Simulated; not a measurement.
Fe3+, 23 electrons, occupied as [Ar] 3d5. Calculated with a radial shooting solver on a logarithmic mesh with Libxc functionals: scalar-relativistic Kohn-Sham, exchange-only LDA, spin-polarised, spherical densities, finite nucleus; open shells are filled with parallel spins first; Fermi nuclear charge, rms radius 3.7377 fm.

Local quantities along the radius. ELF = 1/(1 + alpha^2) is the electron localisation function; alpha = (tau - tau_W)/tau_unif compares the Pauli kinetic energy density with that of the uniform gas (summed over spins); r v_xc is r times the local exchange-correlation potential of spin up (hartree bohr); 4 pi r^2 rho is in e/bohr; -r V(r) is the screened charge that the Kohn-Sham potential of spin up presents (atomic units). tau is taken from the large components.

r (bohr)	ELF	alpha	r v_xc	4 pi r^2 rho	-r V(r)
0.003731	1.000	0.01723	-0.08102	1.876	25.65
0.004819	1.000	0.01834	-0.1024	2.932	25.55
0.006275	1.000	0.02013	-0.1296	4.565	25.41
0.008106	0.999	0.02278	-0.1617	6.862	25.24
0.01056	0.999	0.02703	-0.2012	10.15	25.01
0.01374	0.999	0.03391	-0.2471	14.45	24.71
0.01775	0.998	0.04521	-0.2971	19.43	24.34
0.02312	0.996	0.06644	-0.3518	24.79	23.87
0.02986	0.989	0.1074	-0.4043	29.12	23.30
0.03889	0.961	0.2004	-0.4521	31.28	22.58
0.05063	0.847	0.4242	-0.4881	30.23	21.72
0.06541	0.549	0.9072	-0.5120	27.01	20.73
0.08517	0.297	1.538	-0.5412	24.49	19.54
0.11	0.337	1.403	-0.6018	26.04	18.22
0.1433	0.612	0.7967	-0.7002	31.43	16.71
0.1865	0.802	0.4965	-0.7933	34.87	15.07
0.241	0.806	0.4912	-0.8316	30.55	13.41
0.3138	0.505	0.9897	-0.8068	20.22	11.67
0.4053	0.182	2.122	-0.7984	13.44	10.000
0.5278	0.411	1.196	-0.9071	14.23	8.330
0.6872	0.761	0.5610	-1.038	16.45	6.750
0.8877	0.797	0.5051	-1.068	13.69	5.463
1.156	0.668	0.7044	-0.9778	7.634	4.535
1.493	0.379	1.279	-0.8072	3.032	3.986
1.944	0.115	2.772	-0.5962	0.8354	3.637
2.532	0.020	6.920	-0.3875	0.1608	3.394
3.27	0.002	22.40	-0.2146	0.02022	3.215
4.258	0.000	124.3	-0.09051	0.001149	3.091

On this mesh the ELF has minima near r = 0.097, 0.41 bohr, which separate the shells, and maxima near 0.21 (0.83), 0.78 (0.80).

Time and hardware: the calculation behind this took 0.17 s (wall time) on one thread of Arm Neoverse N1. The host was shared with other jobs.
